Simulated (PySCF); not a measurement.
C3H5O5S: g tensor and hyperfine couplings

Compound: C3H5O5S (doublet state).
Z-matrix (Å and degrees, GFN2-xTB geometry), rows numbered from 1:
```
C 
O   1  1.4165
C   2  1.3573  1  117.70
C   3  1.5240  2  115.38  1  -144.60
O   4  1.4102  3  105.74  2   129.57
S   5  1.6028  4  108.27  3   -20.48
O   6  1.4209  5  110.00  4   -75.35
O   6  1.4104  5  110.32  4   150.36
O   3  1.3654  2  118.50  1   -11.74
H   1  1.0877  2  105.44  3  -176.27
H   1  1.0930  2  110.92  3   -56.92
H   1  1.0934  2  110.16  3    64.23
H   4  1.0962  3  109.78  2     9.64
H   4  1.0948  3  112.80  2  -113.08
```

The hyperfine couplings belong to this conformer and change with its torsions.

The species is `CO[C]1COS(=O)(=O)O1` [radical].

Computed with UKS B3LYP, pcH-1 on C H O S, non-relativistic, mean-field spin-orbit, GIAO (PySCF). Geometry: GFN2-xTB, one conformer, isolated molecule. Couplings are sensitive to structure, and on GFN2-xTB geometries they can be far from those on DFT ones. Stability of the SCF solution: not tested.

- g1, g2, g3: 2.00187, 2.00292, 2.00433
- g_iso: 2.00304
- Form of g: rhombic: the two nearest values differ by 43 % of g3 − g1
- ⟨S²⟩: 0.7531 (exact 0.7500)
- Basis functions: 285

Hyperfine couplings atom by atom, in mT; T1 to T3 are the principal values of the dipolar part (MHz turned into mT with g_iso):

| atom | isotope | a_iso | of which spin–orbit | T1 | T2 | T3 | Mulliken spin population |
| --- | --- | --- | --- | --- | --- | --- | --- |
| C1 | 13C | -0.17 | 0.00 | -0.07 | -0.04 | 0.11 | -0.01 |
| O2 | 17O | -1.93 | 0.00 | -2.41 | 1.15 | 1.26 | 0.14 |
| C3 | 13C | 12.38 | 0.00 | -2.48 | -2.43 | 4.90 | 0.77 |
| C4 | 13C | 1.02 | 0.00 | -0.11 | -0.07 | 0.19 | -0.04 |
| O5 | 17O | -0.05 | 0.00 | -0.22 | 0.09 | 0.13 | 0.01 |
| S6 | 33S | 1.88 | 0.00 | -0.15 | -0.15 | 0.30 | 0.03 |
| O7 | 17O | -0.04 | 0.00 | -0.22 | 0.10 | 0.12 | 0.01 |
| O8 | 17O | -0.05 | 0.00 | -0.22 | 0.10 | 0.12 | 0.01 |
| O9 | 17O | -3.44 | 0.00 | -0.53 | 0.24 | 0.30 | 0.01 |
| H10 | 1H | -0.06 | 0.00 | -0.11 | -0.10 | 0.20 | 0.00 |
| H11 | 1H | 0.49 | 0.00 | -0.14 | -0.12 | 0.26 | 0.01 |
| H12 | 1H | 0.68 | 0.00 | -0.12 | -0.08 | 0.19 | 0.01 |
| H13 | 1H | 0.98 | 0.00 | -0.16 | -0.13 | 0.28 | 0.02 |
| H14 | 1H | 1.77 | 0.00 | -0.20 | -0.17 | 0.38 | 0.02 |

The Mulliken spin populations are largest on C3 (+0.77) and O2 (+0.14). C3 is the only atom above +0.15. The angles at C3 add up to 343.5°, so it is pyramidal.

Axes: g3 points within 9° of the C1–O2 bond.

Under fast tumbling the dipolar parts average out, and these isotropic splittings remain: 2 × 1H (H13/H14, I = 1/2, 3 lines) with 1.38 mT and 3 × 1H (H10/H11/H12, I = 1/2, 4 lines) with 0.37 mT.

Nuclei that the bonding pattern makes equivalent are averaged, as if the motion that swaps them (rotation, inversion, ring flip) were fast. The three 1H nuclei of mean +10.4 MHz run from -1.6 to 19.1 MHz in the frozen geometry. The 1H value of +38.6 MHz is a mean of couplings from 27.6 to 49.6 MHz in this one geometry, not an average over conformers.

The 33S coupling of S6 (52.8 MHz) shows only in satellite lines or after enrichment, since that isotope makes up about 0.76 % of natural sulfur.

The 17O coupling of O9 (-96.5 MHz) shows only in satellite lines or after enrichment, since that isotope makes up about 0.038 % of natural oxygen.

Examples of negative spin density at the nucleus (bohr⁻³): C1 (-0.0044).

Time: 2.4 min wall (with the writing of density and orbital grids); peak memory 0.99 GiB. Hardware: Arm Neoverse V1, one thread, shared host with 32 logical CPUs at a one-minute load of 68.
